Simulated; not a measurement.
The numbers below are computed, except where a source is named.
All-electron atom: Mo in [Kr] 4d4.5 5s1.5 (fractional occupations, a model configuration). Level of theory: Dirac Kohn-Sham, PBE, spin-unpolarised, spherical densities, finite nucleus; open shells fill j = l - 1/2 first; Fermi nuclear charge, rms radius 4.4091 fm (a radial shooting solver on a logarithmic mesh with Libxc functionals).

Unscreened Slater integrals over Kohn-Sham orbitals (cm^-1). Large and small components are both included. Empty in this configuration: 5p1/2.

\begin{tabular}{lr}
integral & value \\ \hline
F0(5s1/2,5s1/2) & 56505 \\
F0(5s1/2,4d5/2) & 67942 \\
G2(5s1/2,4d5/2) & 15658 \\
F0(5s1/2,4d3/2) & 68129 \\
G2(5s1/2,4d3/2) & 15286 \\
F0(5s1/2,4p3/2) & 72167 \\
G1(5s1/2,4p3/2) & 4339.6 \\
F0(5s1/2,5p1/2) & 45896 \\
G1(5s1/2,5p1/2) & 27243 \\
F0(4d5/2,4d5/2) & 103820 \\
F2(4d5/2,4d5/2) & 49882 \\
F4(4d5/2,4d5/2) & 31931 \\
F0(4d5/2,4d3/2) & 104540 \\
F2(4d5/2,4d3/2) & 50263 \\
G2(4d5/2,4d3/2) & 50249 \\
G4(4d5/2,4d3/2) & 32179 \\
F0(4d5/2,4p3/2) & 123910 \\
F2(4d5/2,4p3/2) & 57383 \\
G1(4d5/2,4p3/2) & 69972 \\
G3(4d5/2,4p3/2) & 42241 \\
F0(4d5/2,5p1/2) & 50873 \\
G3(4d5/2,5p1/2) & 5915.9 \\
F0(4d3/2,4d3/2) & 105270 \\
F2(4d3/2,4d3/2) & 50660 \\
F0(4d3/2,4p3/2) & 125050 \\
F2(4d3/2,4p3/2) & 58258 \\
G1(4d3/2,4p3/2) & 71328 \\
G3(4d3/2,4p3/2) & 43075 \\
F0(4d3/2,5p1/2) & 50952 \\
G1(4d3/2,5p1/2) & 8049.0 \\
F0(4p3/2,4p3/2) & 158890 \\
F2(4p3/2,4p3/2) & 83325 \\
F0(4p3/2,5p1/2) & 52611 \\
G2(4p3/2,5p1/2) & 1801.3 \\
F0(5p1/2,5p1/2) & 39755 \\
\end{tabular}

The run behind this needed 0.15 s (wall time) on one thread (processor not recorded).
